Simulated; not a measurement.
Species: the chromium ion Cr2+. Configuration: [Ar] 3d4.

Method: scalar-relativistic Kohn-Sham, PBE, spin-polarised, spherical densities, finite nucleus; open shells are filled with parallel spins first; Fermi nuclear charge, rms radius 3.6452 fm; computed with a radial shooting solver on a logarithmic mesh with Libxc functionals.

Energy parts (Ry):
part                       energy
total                 -2099.63872
kinetic                2120.99493
electron-nucleus      -4977.34657
Hartree                 853.22714
exchange-correlation    -96.51422

Orbitals (lengths in bohr, moments of r in powers of bohr; <r^-3> diverges for s and p1/2):
| orbital | occ. | eigenvalue (Ry) | <r^2> | <r^-3> |
|---|---|---|---|---|
| 1s down | 1 | -433.7586 | 0.005432 | - |
| 1s up | 1 | -433.7569 | 0.005432 | - |
| 2s up | 1 | -50.61474 | 0.1017 | - |
| 2s down | 1 | -50.50207 | 0.1013 | - |
| 2p up | 3 | -42.77689 | 0.08331 | 361.3 |
| 2p down | 3 | -42.69106 | 0.08294 | 362.5 |
| 3s up | 1 | -7.09501 | 0.9289 | - |
| 3s down | 1 | -6.79050 | 0.9334 | - |
| 3p up | 3 | -4.98591 | 1.074 | 43.62 |
| 3p down | 3 | -4.68584 | 1.086 | 43.14 |
| 3d up | 4 | -1.77551 | 1.878 | 3.476 |
| 3d down | 0 | -1.49695 | 2.052 | 3.325 |
| 4s up | 0 | -1.41199 | 8.001 | - |
| 4p up | 0 | -1.02123 | 11.20 | 4.102 |

The highest occupied level is 3d up at -24.157 eV. The spin density at the nucleus is -1.080 e/bohr^3 (1s -0.007, 2s -1.575, 3s 0.503). Spin moment in Bohr magnetons: 4. For comparison, the ionisation energy in NIST's Atomic Spectra Database is 30.96 eV (measured). In exact Kohn-Sham theory the highest level is minus the ionisation energy, but local and semilocal functionals leave it too shallow, through self-interaction and a potential that decays too fast; potentials with the right tail come closer. Summed over all electrons, <r^2> = 16.56 bohr^2, which gives a Langevin (diamagnetic) susceptibility term of -13.1 x 10^-6 cm^3/mol. The density falls to 0.001 e/bohr^3 at r = 3.10 bohr.

The run behind this took 0.15 s of wall time on one thread (processor not recorded).
